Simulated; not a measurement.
Reactions of CH6BIn, SMILES `C[BH][InH2]`.

Computed with an electronic-structure code on PBE0-D4/def2-TZVP structures; ΔE is electronic, products minus reactants. CBS: MP2 limit from def2 TZ/QZ plus the TZ coupled-cluster correction, frozen cores. This one scheme is used for every species. Elements past krypton have def2 core potentials. For Ge, In outer-core shells are correlated without core-valence functions, which leaves a few kJ/mol of doubt a bond. Scalar relativity is left out up to krypton. One conformer a species, not always the lowest.

| reaction | MP2/CBS(def2) (kJ/mol) | CCSD/CBS(def2) (kJ/mol) | CCSD(T)/CBS(def2) (kJ/mol) |
| --- | --- | --- | --- |
| `C[BH][InH2]` + `CF` → `F[CH2][InH2]` + `BC` | 28 | 29 | 29 |
| `C[BH][InH2]` + H₂O → `CBO` + `[InH3]` | -151 | -153 | -152 |
| `C[BH][InH2]` + `OC(F)F` → `CBC(O)(F)F` + `[InH3]` | 13 | 9 | 8 |
| `C[BH][InH2]` + `CCO` → `CC[O][InH2]` + `BC` | -55 | -48 | -51 |
| `C[BH][InH2]` + `C=O` → `CBC=O` + `[InH3]` | -5 | -7 | -7 |
| `C[BH][InH2]` + `B[CH2][GeH2][Cl]` → `C[B](Cl)[InH2]` + `B[CH2][GeH3]` | -31 | -27 | -31 |
| `C[BH][InH2]` + `BC` → `BCBC` + `[InH3]` | -30 | -29 | -30 |
| `C[BH][InH2]` + `O[SiH3]` → `[SiH3][O][InH2]` + `BC` | -82 | -78 | -78 |
| `C[BH][InH2]` + `OBF` → `FB[O][InH2]` + `BC` | -83 | -78 | -80 |
| `C[BH][InH2]` + CH₃OH → `C[O][InH2]` + `BC` | -56 | -50 | -52 |

Largest T1 diagnostic: 0.017, for `C[O][InH2]`.

Wall times of runs on species here: PBE0-D4/def2-TZVP vibrational analysis (22 runs), 0.8 s to 11 min each. They ran on 2 to 4 threads of various AMD EPYC, Arm Neoverse and Intel Xeon processors (where recorded), plus one NVIDIA H100 GPU for one of the runs. Some shared hosts and GPUs; development build.
